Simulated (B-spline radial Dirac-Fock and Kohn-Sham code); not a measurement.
# Binding energies of Bk⁶³⁺

System: Bk⁶³⁺ in the configuration [Ar] 3d10 4s2 4p4; nuclear rms radius 5.8153 fm (A = 247).

The computed values come from a B-spline atomic structure program: ΔSCF Dirac-Fock with Breit, self-energy and vacuum polarisation, finite nucleus, configuration average. The model has no electron correlation. Energies are counted from the vacuum level. Subshells whose hole state is unreliable or did not converge are left out.

All terms are in eV, carry their sign (relaxation lowers the binding energy) and add up to the binding energy; ⟨r⟩ is the mean radius of the orbital in the initial state.

```csv
subshell,−ε (Koopmans),relaxation,Breit,self-energy,vacuum polarisation,binding energy,⟨r⟩ (bohr)
K,136458.3,-66.08,-580.51,-425.06,115.03,135501.7,0.013
L1,29324.7,-24.83,-75.70,-72.42,19.06,29170.8,0.052
L2,28447.2,-30.36,-123.49,-8.43,2.73,28287.6,0.042
M1,10302.6,-5.22,-17.11,-17.65,4.66,10267.3,0.133
M2,9913.7,-6.16,-27.53,-2.58,0.75,9878.2,0.125
M4,8101.4,-6.50,-12.46,0.98,-0.20,8083.2,0.123
M5,7858.7,-5.84,-8.58,0.38,-0.18,7844.5,0.128
N1,4964.8,-0.63,-5.83,-5.95,1.57,4954.0,0.267
"N2,3",4510.5,-0.62,-6.05,-0.76,0.05,4503.1,0.287
```

For the deepest level, K (1s), the Breit terms make up -0.428 % of the binding energy, QED -0.229 % and orbital relaxation -0.049 %.

Spin-orbit splittings: 3d 238.8 eV.

Going to the tabulated ground configuration of the next ion removes an electron from N2,3 (4p), computed at 4503.1 eV. NIST lists 4365 ± 19 eV as the ionisation energy of this species (theoretical), -138.12 eV from the computed value. Where a p, d or f shell is open in either ion the computed value averages over both j values and all terms, while the table refers to the lowest levels; that difference holds spin-orbit splitting (largest in heavy or highly charged ions), term energies where several electrons share open shells, and correlation, and it can reach 10 % or more.
